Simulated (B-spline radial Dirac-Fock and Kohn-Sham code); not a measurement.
## Pa³⁺: non-radiative channels of the 3s vacancy

System: Pa³⁺ in the configuration [Rn] 5f2.

The run's input, task.json:

```json
{"items": [{
  "Z": 91,
  "q": 3,
  "cfg": [[1, 0, 2], [2, 0, 2], [2, 1, 6], [3, 0, 2], [3, 1, 6], [3, 2, 10], [4, 0, 2], [4, 1, 6], [4, 2, 10], [4, 3, 14], [5, 0, 2], [5, 1, 6], [5, 2, 10], [5, 3, 2], [6, 0, 2], [6, 1, 6]],
  "A": 231,
  "rrms": 5.6995,
  "do": ["binding", "quiet", "decay"],
  "holes": ["K", "L1", "L2", "L3", "M1", "M2", "M3", "M4", "M5", "N1", "N2", "N3", "N4", "N5", "N6", "N7"]
}]}
```

Command: `python xray_run.py task.json out`

The computed values come from an atomic code on a B-spline grid: independent-particle radiative and Coulomb Auger rates from relativistic LDA hole-state orbitals, with Dirac-Fock energies. Kinetic energies are configuration averages from the vacuum level; the two-hole energies are estimated from single-hole states.

| transition | kinetic energy (eV) | width (meV) | share (%) |
| --- | --- | --- | --- |
| M1-M2O2 | 58.23 | 313 | 1.6 |
| M1-M3N3 | 105.9 | 890 | 4.6 |
| M1-M2O3 | 109.7 | 382 | 2.0 |
| M1-M2O5 | 217.3 | 271 | 1.4 |
| M1-M4N1 | 290.5 | 528 | 2.8 |
| M1-M3N5 | 405.6 | 524 | 2.7 |
| M1-M5N1 | 457.9 | 721 | 3.8 |
| M1-M3N6 | 748.3 | 4160 | 21.7 |
| M1-M3N7 | 759.6 | 5050 | 26.3 |
| M1-M3O1 | 822.9 | 234 | 1.2 |
| M1-M5N3 | 841.7 | 238 | 1.2 |
| M1-M3O2 | 888.1 | 238 | 1.2 |
| M1-M5N4 | 1100.6 | 259 | 1.4 |
| M1-M5N5 | 1143.0 | 351 | 1.8 |
| M1-M5N6 | 1485.4 | 239 | 1.2 |
| M1-M5N7 | 1497.5 | 360 | 1.9 |

Coster-Kronig rates are the weakest part of this model and often come out 1.5 to 2.5 times too large. The listed channels hold 77 % of the non-radiative rate. Summed by principal shells, of 19.2 eV in all: MMN 76.4 %, MMO 13.4 %, MNN 6.4 %, MMP 1.8 %, MNO 1.6 %.
